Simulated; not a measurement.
The numbers below are computed, except where a source is named.
All-electron atom: W3+ in [Xe] 4f14 5d3 (the NIST ground configuration).

Level of theory: Dirac Kohn-Sham, PBE, spin-unpolarised, spherical densities, point nucleus; open shells fill j = l - 1/2 first (a radial shooting solver on a logarithmic mesh with Libxc functionals).

Energy parts (hartree):
part                       energy
total                 -16164.1015
kinetic                18216.3034
electron-nucleus      -40306.7443
Hartree                 6250.6450
exchange-correlation    -324.3056

Orbitals (lengths in bohr, moments of r in powers of bohr; <r^-3> diverges for s and p1/2; r(90%) holds 90 % of the orbital's charge):
| orbital | occ. | eigenvalue (hartree) | r(90%) | <r> | <r^-3> | <r^2> |
|---|---|---|---|---|---|---|
| 1s1/2 | 2 | -2551.457 | 0.0334 | 0.01834 | - | 0.0004628 |
| 2s1/2 | 2 | -440.9365 | 0.120 | 0.07693 | - | 0.007060 |
| 2p1/2 | 2 | -421.6542 | 0.106 | 0.06365 | - | 0.005042 |
| 2p3/2 | 4 | -371.9363 | 0.116 | 0.07161 | 16320 | 0.006243 |
| 3s1/2 | 2 | -102.3527 | 0.295 | 0.2005 | - | 0.04611 |
| 3p1/2 | 2 | -93.77620 | 0.287 | 0.1905 | - | 0.04232 |
| 3p3/2 | 4 | -83.02507 | 0.307 | 0.2053 | 3693 | 0.04891 |
| 3d3/2 | 4 | -68.60632 | 0.280 | 0.1797 | 638.4 | 0.03792 |
| 3d5/2 | 6 | -66.26868 | 0.286 | 0.1842 | 543.0 | 0.03973 |
| 4s1/2 | 2 | -21.94938 | 0.646 | 0.4494 | - | 0.2282 |
| 4p1/2 | 2 | -18.39395 | 0.662 | 0.4546 | - | 0.2355 |
| 4p3/2 | 4 | -15.90267 | 0.709 | 0.4878 | 856.3 | 0.2709 |
| 4d3/2 | 4 | -10.06910 | 0.757 | 0.5047 | 129.7 | 0.2955 |
| 4d5/2 | 6 | -9.61014 | 0.774 | 0.5162 | 108.0 | 0.3088 |
| 5s1/2 | 2 | -3.94592 | 1.53 | 1.065 | - | 1.274 |
| 5p1/2 | 2 | -2.88976 | 1.70 | 1.169 | - | 1.546 |
| 5p3/2 | 4 | -2.52353 | 1.85 | 1.267 | 123.9 | 1.816 |
| 4f5/2 | 6 | -2.31369 | 0.997 | 0.6019 | 19.65 | 0.4541 |
| 4f7/2 | 8 | -2.23137 | 1.01 | 0.6114 | 18.71 | 0.4693 |
| 5d3/2 | 3 | -1.15502 | 2.64 | 1.736 | 10.13 | 3.491 |
| 5d5/2 | 0 | -1.12008 | 2.71 | 1.782 | 8.292 | 3.677 |
| 6s1/2 | 0 | -1.03603 | 3.73 | 2.615 | - | 7.624 |
| 6p1/2 | 0 | -0.80012 | 4.32 | 3.024 | - | 10.21 |
| 6p3/2 | 0 | -0.74680 | 4.57 | 3.214 | 18.65 | 11.52 |

The highest occupied level is 5d3/2 at -31.430 eV. The density falls to 0.001 e/bohr^3 at r = 3.41 bohr.

Timing: the run behind this took 0.28 s (wall time) on one thread (processor not recorded).
